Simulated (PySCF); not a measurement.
**Property card for cyclo-(Me2SnNMe)2 (C6H18N2Sn2)**

Cyclo-(Me2SnNMe)2, C6H18N2Sn2.
Bonds: Sn1–C2, Sn1–C3, Sn1–N4, Sn1–N9, N4–C5, N4–Sn6, Sn6–C7, Sn6–C8, Sn6–N9, N9–C10. Hydrogens: H11, H12, H13 on C2; H14, H15, H16 on C3; H17, H18, H19 on C5; H20, H21, H22 on C7; H23, H24, H25 on C8; H26, H27, H28 on C10.

From PBE0-D3(BJ)/def2-SVP geometry optimisation, gas phase, def2 core potentials past Kr (PySCF):

| Item | Value |
| --- | --- |
| Rotational constants A, B, C | 0.980, 0.402, 0.375 GHz |

**B3LYP/def2-SVPD ground state and vertical TDDFT (core frozen in the response) (PySCF)**

| Quantity | Value |
| --- | --- |
| Dipole moment | 0.40 D |
| HOMO energy | -5.26 eV |
| LUMO energy | -0.42 eV |
| HOMO–LUMO gap | 4.84 eV |
| Lowest singlet excitation | 3.99 eV (311 nm, f = 0.001) |
| Lowest triplet excitation (Tamm–Dancoff) | 3.74 eV |
| Static isotropic polarisability | 172.2 au |

**B3LYP/pcSseg-1 (def2-TZVP on Sn) ground state and GIAO shieldings (PySCF)**

| Quantity | Value |
| --- | --- |
| 13C chemical shifts (computed TMS as zero) by class | 39.0 (C5/C10), -1.0 (C2/C3/C7/C8) ppm |
| 1H chemical shifts (computed TMS as zero) by class | 3.03 (H17/H18/H19/H26/H27/H28), 0.38 (H11/H12/H13/H14/H15/H16/H20/H21/H22/H23/H24/H25) ppm |
| Isotropic shieldings of nuclei other than C and H, by class | 209 (N4/N9) ppm |

Monoisotopic mass (most abundant isotopes): 357.9514 u.

No computed singlet falls in the visible range (750 to 380 nm, 1.65 to 3.26 eV); S1 lies 0.73 eV above its blue end. The 10 singlets span 3.99 to 5.56 eV, and their oscillator strengths add up to 0.14. The polarisability is 25.51 Å³ as a volume (1 au = 0.148185 Å³). S1 lies 0.85 eV below the HOMO–LUMO gap; its leading configuration is HOMO→LUMO, weight 0.81. The largest Löwdin shares of the HOMO are 0.35 on N9, 0.35 on N4, 0.07 on C10 and 0.07 on C5. The principal polarisabilities are 157.5, 166.6 and 192.4 au; their mean is the isotropic value. The rotational constants make it an asymmetric top with κ = (2B − A − C)/(A − C) = -0.91, nearer the prolate limit (−1).

Atoms past krypton carry effective core potentials; spin–orbit coupling is left out. Atoms bound to Sn lack the heavy atom's spin–orbit term in their shielding, so their NMR values are less reliable. NMR classes are plain means over equivalent atoms (diastereotopic ones count apart unless rotation or inversion swaps them), as if these changed places fast; in this geometry the members of some classes differ.

One conformer stands for the species.

Wall-clock times with 28 atoms in the input: B3LYP/pcSseg-1 Sn:def2-TZVP NMR shielding, 58 s; TDDFT B3LYP/def2-SVPD, 2.1 min; PBE0-D3(BJ)/def2-SVP geometry optimisation, 7.2 min. They ran on 2 threads of Intel Xeon 6975P-C. The times give a sense of scale, and aren't a controlled comparison. The hosts were shared, so the times are rough.
